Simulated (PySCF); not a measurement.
# Spin states and ions at one geometry of [Ra(H2O)3]2+

PySCF 2.14.0, RKS PBE, Ra CRENBL with ECP78, O def2-SVP, H def2-SVP; non-relativistic Hamiltonian with scalar-relativistic core potentials where named; density fitting; no spin-orbit coupling; singlets restricted, open shells unrestricted. The geometry is relaxed for charge +2, singlet, vacuum:

```xyz
10

Ra    0.0000    0.0000    0.0000
O     2.7401    0.0000    0.0000
H     3.3541    0.6744    0.3638
H     3.3541   -0.6744   -0.3638
O    -1.3700    2.3730    0.0000
H    -2.2610    2.5675    0.3638
H    -1.0930    3.2419   -0.3638
O    -1.3701   -2.3730    0.0000
H    -1.0930   -3.2419    0.3638
H    -2.2611   -2.5675   -0.3638
```

Energies count from the relaxed state; an electron taken off or put on is at rest in vacuum. Charges and spins are Mulliken's.

| state | energy (eV) | spin squared | charge on Ra1 (e) | spin on Ra1 (e) | dipole about the centre of mass (D) |
| --- | --- | --- | --- | --- | --- |
| charge +2, singlet, vacuum | 0.00 | 0.00 | 1.50 | 0.00 | 0.00 |
| charge +3, doublet, vacuum | 18.84 | 0.75 | 1.64 | -0.01 | 0.00 |
| charge +1, doublet, vacuum | -7.84 | 0.75 | 0.60 | 0.94 | 0.01 |

**Question.** What does the state charge +2, triplet, vacuum give?

**Answer.** energy (eV) 7.27, spin squared 2.00, charge on Ra1 (e) 0.84, spin on Ra1 (e) 0.81, dipole about the centre of mass (D) 2.52.

With an electron taken off (doublet) the charges change, summed by element, by Ra +0.14 e, O +0.54 e, H +0.32 e. The vertical ionisation energy is 18.84 eV, against −ε(HOMO) = 15.93 eV of the relaxed state. The level lies 2.9 eV too high, as is usual for semilocal functionals and global hybrids, which keep a self-interaction error.

With an electron put on (doublet) the charges change, summed by element, by Ra -0.90 e, O +0.11 e, H -0.21 e. The vertical electron affinity is 7.84 eV, against −ε(LUMO) = 9.72 eV of the relaxed state.

Open shells may have lower solutions than those found. Hard to converge, so the more doubtful: charge +2, triplet, vacuum; charge +3, doublet, vacuum.

A frequency check found unstable modes (1, the lowest at -23 cm⁻¹), so the relaxed geometry is a saddle point, or these are noise.

Run times: 5 timed runs behind this (inputs of 10 atoms) took 4.9 s to 2.8 min of wall time each (median 72 s), on 2 threads of Arm Neoverse N1. The hosts were shared with other jobs, which can slow a run.
